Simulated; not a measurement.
Am IV, configuration [Rn] 5f6. Calculated with a radial shooting solver on a logarithmic mesh with Libxc functionals: scalar-relativistic Kohn-Sham, SCAN, spin-polarised, spherical densities, finite nucleus; open shells are filled with parallel spins first (spin-orbit coupling, left out, can overturn this in heavy ions); meta-GGA in the generalised Kohn-Sham scheme; Fermi nuclear charge, rms radius 5.9048 fm. Some entries of the table are withheld. Estimate them.

orbital,occ.,eigenvalue (hartree),r(max) (bohr),<r> (bohr)
1s down,1,-4614.268,0.007661,0.01301
1s up,1,-4614.267,0.007661,0.01301
2s up,1,-875.7268,0.04592,0.05457
2s down,1,-875.7251,0.04592,0.05457
2p up,3,-719.5985,0.03961,0.05131
2p down,3,-719.5970,0.03961,0.05131
3s up,1,-224.7679,0.1302,0.1408
3s down,1,-224.7453,0.1302,0.1408
3p up,3,-181.5934,0.1337,0.1458
3p down,3,-181.5676,0.1337,0.1458
3d up,5,-145.7662,0.1097,0.1330
3d down,5,-145.7433,0.1097,0.1330
4s up,1,-59.40361,0.2896,0.3039
4s down,1,-59.38462,0.2896,0.3039
4p up,3,-45.26698,0.3107,0.3284
4p down,3,-45.24977,0.3108,0.3284
4d up,5,-31.58448,0.3136,0.3404
4d down,5,-31.56340,0.3136,0.3404
4f up,7,-17.37227,0.2711,0.3340
4f down,7,-17.33901,0.2712,0.3338
5s up,1,-14.18498,0.5973,0.6274
5s down,1,-14.10739,0.5969,0.6265
5p up,3,-9.76562,0.6657,0.7060
5p down,3,-9.66457,0.6636,0.7052
5d up,5,-5.22478,0.7461,0.8214
5d down,5,-5.09534,0.7430,0.8216
6s up,1,-2.88290,1.261,1.373
6s down,1,-2.82316,1.264,1.390
6p up,3,-1.82796,1.504,(1)
6p down,3,-1.76655,1.512,(2)
5f up,6,-1.13534,0.9505,1.231

Answer. 
(1) 6p up <r> (bohr): 1.680
(2) 6p down <r> (bohr): 1.692

The run behind this needed 0.34 s on one thread (processor not recorded).
